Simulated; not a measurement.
`[NH2][AlH][SeH]` + `CO[Si]N` → `C[O][AlH][SeH]` + `N[Si]N`  (redistribution)

Calculated with an electronic-structure code (gas phase, PBE0-D4/def2-TZVP geometries, no zero-point term in ΔE). CBS: MP2 limit from def2 TZ/QZ plus the TZ coupled-cluster correction, frozen cores. This one scheme is used for every species. DFT in def2-TZVPP. For Se outer-core shells are correlated without core-valence functions, which leaves a few kJ/mol of doubt a bond. Scalar relativity is left out up to krypton. One conformer a species, not always the lowest.

```json
{"species": "`[NH2][AlH][SeH]`", "PBE energy (Eh)": "-2700.68136"}
{"species": "`CO[Si]N`", "PBE energy (Eh)": "-460.35288"}
{"species": "`C[O][AlH][SeH]`", "PBE energy (Eh)": "-2759.81786"}
{"species": "`N[Si]N`", "PBE energy (Eh)": "-401.21629"}
```

Problem. Work out ΔE.

Solution. ΔE = (-2759.81786) + (-401.21629) − (-2700.68136) − (-460.35288) = 0.00009 Eh = +0.2 kJ/mol. CCSD(T)/CBS gives +1.0 kJ/mol.

Largest T1 diagnostic among the species: 0.013.

Wall-clock times of runs on species here (7 to 9 atoms): PBE0-D4/def2-TZVPP single point (4 runs), 0.95 to 2.4 s each; PBE0-D4/def2-TZVP vibrational analysis (3 runs), 27 to 73 s each. They ran on 2 to 4 threads of Arm Neoverse V1 or Arm Neoverse V2. The hosts were shared, and the program was a development build.
